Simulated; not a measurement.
Calculated with an electronic-structure code (gas phase, PBE0-D4/def2-TZVP geometries, no zero-point term in ΔE). CCSD(T)/CBS adds triple-zeta CCSD(T) − MP2 to the extrapolated MP2 energy (def2 sets, frozen cores). Double bonds are as drawn, so ΔE can hold a change between cis and trans. Functionals use def2-TZVPP. B3LYP here is the variant with VWN-RPA as its local correlation; programs differ in this. Each species was taken in one conformer, which may not be the lowest.

Consider the formal exchange of groups at the Al–C bond: `C/[C]([AlH2])=C\F` + `[AlH2][O][SiH3]` → `[AlH2][O][SiH2][AlH2]` + `C/C=C\F`.

| level | ΔE (kcal/mol) | difference from CCSD(T)/CBS |
| --- | --- | --- |
| PBE-D4 | 3.9 | -2.8 |
| B3LYP-D4 | 6.3 | -0.4 |
| ωB97X-V | 6.2 | -0.5 |
| PBE | 3.5 | -3.2 |
| r2SCAN | 6.5 | -0.2 |
| HF/def2-TZVPP | 6.9 | 0.2 |
| MP2/def2-TZVPP | 9.6 | 2.9 |
| CCSD(T)/def2-TZVPP | 6.9 | 0.2 |
| HF/def2-QZVPP | 7.0 | 0.3 |
| SCS-MP2/def2-QZVPP | 8.9 | 2.2 |
| CCSD(T)/CBS | 6.7 | 0 |

Largest T1 diagnostic among the species: 0.013.

CCSD(T)/CBS has its own doubt, a few kJ/mol and more with outer-core shells, so smaller differences from it don't rank the levels.

Wall times of runs on species here (8 to 11 atoms): PBE-D4/def2-TZVPP single point (4 runs), 0.85 to 3.6 s each; CCSD(T)/def2-TZVPP single point (4 runs), 6 s to 6.9 min each. They ran on 2 to 4 threads of various Arm Neoverse and Intel Xeon processors (where recorded). Some hosts were shared, so the times are rough. The program was a development build.
